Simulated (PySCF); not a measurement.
Dipole moment (D) of eight silicon and germanium compounds: PBE beside CAM-B3LYP, computed with PySCF for isolated molecules in the bases named; differences from unrounded values. The eight are the first of their class met in an unordered collection, after screening for sound electronic states; none was chosen by its value, except that the dipole had to exceed 0.05 D. Each molecule has one DFT geometry for both levels.

| molecule | basis | CAM-B3LYP | PBE | difference |
|---|---|---|---|---|
| C3H6OSi2, SMILES O=C[Si@H]1C=C[SiH2]1 | def2-TZVP | 2.98 | 2.76 | -0.22 |
| CH8FNSi2, SMILES F[Si@@H]([SiH2]C)N | def2-TZVP | 2.29 | [?] | [?] |
| ClF2H3SSi2, SMILES F[SiH](F)S[SiH2]Cl | def2-TZVP | 2.10 | 1.85 | -0.25 |
| C2H4ClNSi, SMILES C(C[SiH2]Cl)#N | def2-TZVP | 4.43 | [?] | [?] |
| C3H4ClNSi, SMILES Cl[Si@@H]1C=CN=C1 | def2-TZVP | 1.29 | 1.16 | -0.13 |
| C₃H₉ClOSi, SMILES OCCC[SiH2]Cl | def2-TZVP | 3.25 | 3.12 | -0.12 |
| CH₈OSi₂, SMILES [SiH3]CO[SiH3] | def2-TZVP | 0.99 | 0.90 | -0.09 |
| C3H6Cl2Si, SMILES C/C=C/[SiH](Cl)Cl | def2-TZVP | 3.16 | [?] | [?] |

### Question
Complete the blanks. (The exact figures need the calculation; the answer reports its results.)

### Answer

- C3H6Cl2Si, SMILES C/C=C/[SiH](Cl)Cl, PBE: 3.08
- C3H6Cl2Si, SMILES C/C=C/[SiH](Cl)Cl, difference: -0.08
- C2H4ClNSi, SMILES C(C[SiH2]Cl)#N, PBE: 4.23
- C2H4ClNSi, SMILES C(C[SiH2]Cl)#N, difference: -0.21
- CH8FNSi2, SMILES F[Si@@H]([SiH2]C)N, PBE: 2.33
- CH8FNSi2, SMILES F[Si@@H]([SiH2]C)N, difference: 0.04

PBE lies below CAM-B3LYP in 7 and above it in 1 of the eight; the mean signed difference is -0.13 and the largest -0.25 D.
